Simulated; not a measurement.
Reactions of BH6NOSi (`NBO[SiH3]`).

Gas-phase electronic energies from the program, PBE0-D4/def2-TZVP geometries. CCSD(T)/CBS adds triple-zeta CCSD(T) − MP2 to the extrapolated MP2 energy (def2 sets, frozen cores). This one scheme is used for every species. Elements past krypton have def2 core potentials. For Br, Ge, In, Sn outer-core shells are correlated without core-valence functions, which leaves a few kJ/mol of doubt a bond. Scalar relativity is left out up to krypton. Each species was taken in one conformer, which may not be the lowest.

Question: Order these by ΔE at CCSD(T)/CBS, lowest first. (Estimate.)
A. `NBO[SiH3]` + `N=C(F)O[SiH3]` → `NB(O[SiH3])O[SiH3]` + `N=CF`
B. `NBO[SiH3]` + `O[SiH3]` → `[SiH3]OBO[SiH3]` + NH₃
C. `NBO[SiH3]` + `CO[B]([AlH2])[SiH3]` → `[AlH2][BH]O[SiH3]` + `COB(N)[SiH3]`
D. `NBO[SiH3]` + `[F][Sn]([F])([Cl])[Br]` → `NBO[SiH2]F` + `[F][SnH]([Cl])[Br]`
E. `NBO[SiH3]` + `CF` → `NBCF` + `O[SiH3]`
F. `NBO[SiH3]` + `BCC(C)C` → `CC(C)BN` + `BCO[SiH3]`
G. `NBO[SiH3]` + `[OH][GeH]([F])[GeH3]` → `N[BH][GeH]([OH])[F]` + `[SiH3][O][GeH3]`
H. `NBO[SiH3]` + `[NH2][InH][OH]` → `[OH][InH][NH][SiH3]` + `NBO`

Answer: A (-149.1 kJ/mol), D (-115.6 kJ/mol), B (-22.9 kJ/mol), C (+16.8 kJ/mol), H (+27.5 kJ/mol), G (+103.4 kJ/mol), E (+112.9 kJ/mol), F (+189.0 kJ/mol).

Largest T1 diagnostic: 0.016, for `[NH2][InH][OH]`.

Wall-clock times of runs on species here: PBE0-D4/def2-TZVP vibrational analysis (19 runs), 7.5 s to 4.3 min each. They ran on 2 to 4 threads of various AMD EPYC, Arm Neoverse and Intel Xeon processors (where recorded). Some shared hosts; development build.
